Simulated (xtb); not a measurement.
xtb input (GFN2-xTB):

```bash
xtb mol.xyz --gfn 2 --sp --chrg -1 --uhf 1
```
mol.xyz:
```
2

K     -0.00000000    -0.00000000    -1.27568738
Cl     0.00000000     0.00000000     1.42576825
```

Output:

```
-----------------------------------------------------------
     |                   =====================                   |
     |                           x T B                           |
     |                   =====================                   |
     |                         S. Grimme                         |
     |          Mulliken Center for Theoretical Chemistry        |
     |                    University of Bonn                     |
      -----------------------------------------------------------

   xtb is free software: you can redistribute it and/or modify it under
   the terms of the GNU Lesser General Public License as published by
   the Free Software Foundation, either version 3 of the License, or
   (at your option) any later version.

   xtb is distributed in the hope that it will be useful,
   but WITHOUT ANY WARRANTY; without even the implied warranty of
   MERCHANTABILITY or FITNESS FOR A PARTICULAR PURPOSE.  See the
   GNU Lesser General Public License for more details.

   Cite this work as:
   * C. Bannwarth, E. Caldeweyher, S. Ehlert, A. Hansen, P. Pracht,
     J. Seibert, S. Spicher, S. Grimme, WIREs Comput. Mol. Sci., 2020, 11,
     e01493. DOI: 10.1002/wcms.1493

   for GFN2-xTB:
   * C. Bannwarth, S. Ehlert and S. Grimme., J. Chem. Theory Comput., 2019,
     15, 1652-1671. DOI: 10.1021/acs.jctc.8b01176
   for GFN1-xTB:
   * S. Grimme, C. Bannwarth, P. Shushkov, J. Chem. Theory Comput., 2017,
     13, 1989-2009. DOI: 10.1021/acs.jctc.7b00118
   for GFN0-xTB:
   * P. Pracht, E. Caldeweyher, S. Ehlert, S. Grimme, ChemRxiv, 2019, preprint.
     DOI: 10.26434/chemrxiv.8326202.v1
   for GFN-FF:
   * S. Spicher and S. Grimme, Angew. Chem. Int. Ed., 2020, 59, 15665-15673.
     DOI: 10.1002/anie.202004239

   for ALPB and GBSA implicit solvation:
   * S. Ehlert, M. Stahn, S. Spicher, S. Grimme, J. Chem. Theory Comput.,
     2021, 17, 4250-4261. DOI: 10.1021/acs.jctc.1c00471

   for ddCOSMO and CPCM-X implicit solvation:
   * M. Stahn, S. Ehlert, S. Grimme, J. Phys. Chem. A,
     2023, XX, XXXX-XXXX. DOI: 10.1021/acs.jpca.3c04382

   for DFT-D4:
   * E. Caldeweyher, C. Bannwarth and S. Grimme, J. Chem. Phys., 2017,
     147, 034112. DOI: 10.1063/1.4993215
   * E. Caldeweyher, S. Ehlert, A. Hansen, H. Neugebauer, S. Spicher,
     C. Bannwarth and S. Grimme, J. Chem. Phys., 2019, 150, 154122.
     DOI: 10.1063/1.5090222
   * E. Caldeweyher, J.-M. Mewes, S. Ehlert and S. Grimme, Phys. Chem. Chem. Phys.
     2020, 22, 8499-8512. DOI: 10.1039/D0CP00502A

   for sTDA-xTB:
   * S. Grimme and C. Bannwarth, J. Chem. Phys., 2016, 145, 054103.
     DOI: 10.1063/1.4959605

   in the mass-spec context:
   * V. Asgeirsson, C. Bauer and S. Grimme, Chem. Sci., 2017, 8, 4879.
     DOI: 10.1039/c7sc00601b
   * J. Koopman and S. Grimme, ACS Omega 2019, 4, 12, 15120-15133.
     DOI: 10.1021/acsomega.9b02011

   for metadynamics refer to:
   * S. Grimme, J. Chem. Theory Comput., 2019, 155, 2847-2862
     DOI: 10.1021/acs.jctc.9b00143

   for SPH calculations refer to:
   * S. Spicher and S. Grimme, J. Chem. Theory Comput., 2021, 17, 1701-1714
     DOI: 10.1021/acs.jctc.0c01306

   for ONIOM refer to:
   * C. Plett, A. Katbashev, S. Ehlert, S. Grimme, M. Bursch,
     Phys. Chem. Chem. Phys., 2023, 25, 17860-17868. DOI: 10.1039/D3CP02178E

   for DIPRO refer to:
   * J. Kohn, N. Gildemeister, S. Grimme, D. Fazzi, A. Hansen,
     J. Chem. Phys., 2023, just accepted.

   for PTB refer to:
   * S. Grimme, M. Mueller, A. Hansen, J. Chem. Phys., 2023, 158, 124111.
     DOI: 10.1063/5.0137838

   with help from (in alphabetical order)
   P. Atkinson, C. Bannwarth, F. Bohle, G. Brandenburg, E. Caldeweyher
   M. Checinski, S. Dohm, S. Ehlert, S. Ehrlich, I. Gerasimov, C. Hölzer
   A. Katbashev, J. Kohn, J. Koopman, C. Lavigne, S. Lehtola, F. März, M. Müller,
   F. Musil, H. Neugebauer, J. Pisarek, C. Plett, P. Pracht, F. Pultar,
   J. Seibert, P. Shushkov, S. Spicher, M. Stahn, M. Steiner, T. Strunk,
   J. Stückrath, T. Rose, and J. Unsleber

   ID    Z sym.   atoms
    1   19 K      1
    2   17 Cl     2

           -------------------------------------------------
          |                Calculation Setup                |
           -------------------------------------------------

           -------------------------------------------------
          |                 G F N 2 - x T B                 |
           -------------------------------------------------

        Reference                      10.1021/acs.jctc.8b01176
      * Hamiltonian:
        H0-scaling (s, p, d)           1.850000    2.230000    2.230000
        zeta-weighting                 0.500000
      * Dispersion:
        s8                             2.700000
        a1                             0.520000
        a2                             5.000000
        s9                             5.000000
      * Repulsion:
        kExp                           1.500000    1.000000
        rExp                           1.000000
      * Coulomb:
        alpha                          2.000000
        third order                    shell-resolved
        anisotropic                    true
        a3                             3.000000
        a5                             4.000000
        cn-shift                       1.200000
        cn-exp                         4.000000
        max-rad                        5.000000

          ...................................................
          :                      SETUP                      :
          :.................................................:
          :  # basis functions                  14          :
          :  # atomic orbitals                  13          :
          :  # shells                            5          :
          :  # electrons                         9          :
          :  max. iterations                   250          :
          :  Hamiltonian                  GFN2-xTB          :
          :  restarted?                      false          :
          :  GBSA solvation                  false          :
          :  PC potential                    false          :
          :  electronic temp.          300.0000000     K    :
          :  accuracy                    1.0000000          :
          :  -> integral cutoff          0.2500000E+02      :
          :  -> integral neglect         0.1000000E-07      :
          :  -> SCF convergence          0.1000000E-05 Eh   :
          :  -> wf. convergence          0.1000000E-03 e    :
          :  Broyden damping             0.4000000          :
          :  net charge                         -1          :
          :  unpaired electrons                  1          :
          ...................................................

 iter      E             dE          RMSdq      gap      omega  full diag
   1     -4.9494507 -0.494945E+01  0.198E+01    2.76       0.0  T
   2     -4.9533686 -0.391793E-02  0.111E+01    2.69       1.0  T
   3     -4.9545859 -0.121725E-02  0.136E+00    2.62       1.0  T
   4     -4.9547547 -0.168823E-03  0.604E-01    2.65       1.0  T
   5     -4.9547952 -0.405029E-04  0.331E-01    2.65       1.0  T
   6     -4.9548703 -0.751427E-04  0.587E-02    2.66       1.2  T
   7     -4.9548707 -0.361317E-06  0.353E-02    2.66       2.0  T
   8     -4.9548707 -0.293781E-07  0.284E-04    2.66     249.3  T
   9     -4.9548707 -0.505906E-11  0.110E-04    2.66     640.5  T

   *** convergence criteria satisfied after 9 iterations ***

         #    Occupation            Energy/Eh            Energy/eV
      -------------------------------------------------------------
         1        2.0000           -0.7899619             -21.4960
         2        2.0000           -0.1848024              -5.0287
         3        2.0000           -0.1845236              -5.0211
         4        2.0000           -0.1845236              -5.0211
         5        1.0000            0.0100736               0.2741 (HOMO)
         6                          0.1078343               2.9343 (LUMO)
         7                          0.1078343               2.9343
         8                          0.3357440               9.1361
         9                          0.3357440               9.1361
        10                          0.3361660               9.1475
       ...                                ...                  ...
        13                          0.3776376              10.2760
      -------------------------------------------------------------
                  HL-Gap            0.0977607 Eh            2.6602 eV
             Fermi-level           -0.0141355 Eh           -0.3846 eV

 SCC (total)                   0 d,  0 h,  0 min,  0.003 sec
 SCC setup                      ...        0 min,  0.000 sec (  4.357%)
 Dispersion                     ...        0 min,  0.000 sec (  1.168%)
 classical contributions        ...        0 min,  0.000 sec (  0.726%)
 integral evaluation            ...        0 min,  0.001 sec ( 16.144%)
 iterations                     ...        0 min,  0.002 sec ( 57.136%)
 molecular gradient             ...        0 min,  0.000 sec ( 12.864%)
 printout                       ...        0 min,  0.000 sec (  6.935%)

         :::::::::::::::::::::::::::::::::::::::::::::::::::::
         ::                     SUMMARY                     ::
         :::::::::::::::::::::::::::::::::::::::::::::::::::::
         :: total energy              -4.953351673238 Eh    ::
         :: gradient norm              0.016852880929 Eh/a0 ::
         :: HOMO-LUMO gap              2.660203929872 eV    ::
         ::.................................................::
         :: SCC energy                -4.954870716460 Eh    ::
         :: -> isotropic ES            0.158828896544 Eh    ::
         :: -> anisotropic ES         -0.018140449901 Eh    ::
         :: -> anisotropic XC         -0.003904467578 Eh    ::
         :: -> dispersion             -0.000527137703 Eh    ::
         :: repulsion energy           0.001519043222 Eh    ::
         :: add. restraining           0.000000000000 Eh    ::
         :: total charge              -1.000000000000 e     ::
         :::::::::::::::::::::::::::::::::::::::::::::::::::::

           -------------------------------------------------
          |                Property Printout                |
           -------------------------------------------------

    * Orbital Energies and Occupations

         #    Occupation            Energy/Eh            Energy/eV
      -------------------------------------------------------------
         1        2.0000           -0.7899619             -21.4960
         2        2.0000           -0.1848024              -5.0287
         3        2.0000           -0.1845236              -5.0211
         4        2.0000           -0.1845236              -5.0211
         5        1.0000            0.0100736               0.2741 (HOMO)
         6                          0.1078343               2.9343 (LUMO)
         7                          0.1078343               2.9343
         8                          0.3357440               9.1361
         9                          0.3357440               9.1361
        10                          0.3361660               9.1475
        11                          0.3361660               9.1475
        12                          0.3361687               9.1476
        13                          0.3776376              10.2760
      -------------------------------------------------------------
                  HL-Gap            0.0977607 Eh            2.6602 eV
             Fermi-level           -0.0141355 Eh           -0.3846 eV

     #   Z          covCN         q      C6AA      α(0)
     1  19 K        0.674    -0.029   286.306    63.419
     2  17 Cl       0.674    -0.971   133.887    17.696

 Mol. C6AA /au·bohr⁶  :        712.473447
Note: The following floating-point exceptions are signalling: IEEE_UNDERFLOW_FLAG IEEE_DENORMAL
normal termination of xtb
 Mol. C8AA /au·bohr⁸  :      86337.038822
 Mol. α(0) /au        :         81.114525

Wiberg/Mayer (AO) data.
largest (>0.10) Wiberg bond orders for each atom

 ---------------------------------------------------------------------------
     #   Z sym  total        # sym  WBO       # sym  WBO       # sym  WBO
 ---------------------------------------------------------------------------
     1  19 K    0.058
     2  17 Cl   0.058
 ---------------------------------------------------------------------------

molecular dipole:
                 x           y           z       tot (Debye)
 q only:        0.000       0.000      -2.547
   full:        0.000       0.000      -0.478       1.216
molecular quadrupole (traceless):
                xx          xy          yy          xz          yz          zz
 q only:        3.609       0.000       3.609       0.000       0.000      -7.217
  q+dip:        7.396       0.000       7.396      -0.000      -0.000     -14.792
   full:        8.191      -0.000       8.191      -0.000      -0.000     -16.381

           -------------------------------------------------
          | TOTAL ENERGY               -4.953351673238 Eh   |
          | GRADIENT NORM               0.016852880929 Eh/α |
          | HOMO-LUMO GAP               2.660203929872 eV   |
           -------------------------------------------------

------------------------------------------------------------------------
------------------------------------------------------------------------
 total:
 SCF:
```
